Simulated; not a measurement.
The gradient vanishes at this geometry of ZrOF2 (point group Cs).

```xyz
4

Zr    -0.0024     0.0000     0.3854
O      1.6946     0.0000    -0.0700
F     -0.8461     1.6659    -0.1577
F     -0.8461    -1.6659    -0.1577
```
Charge 0, spin multiplicity 1.

**Question.** Is this stationary point a minimum or a saddle point for PBE-D3(BJ)/def2-TZVP with def2 ECPs, restricted? Give the evidence from the Hessian.

**Answer.** Minimum. Vibrational wavenumbers (cm⁻¹): 113, 180, 233, 610, 629, 932. The finite-difference Hessian keeps the D3 coordination weights fixed.
